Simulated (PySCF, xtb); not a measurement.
propan-2-ylcyclopropane (C6H12), SMILES CC(C)C1CC1.

GFN2-xTB (xtb) at its own geometry gives an orbital gap of 9.65 eV and a dipole moment of 0.19 D.

The structure is a stationary point at B3LYP-D3(BJ)/def2-SVP. The values are those of a single conformer.

**Question.** What does PBE/def2-TZVP (PySCF) give? (Estimate from the structure and the level; the computed values follow.)

**Answer.** gap 6.99 eV (levels -6.54 and 0.45 eV), dipole 0.20 D.
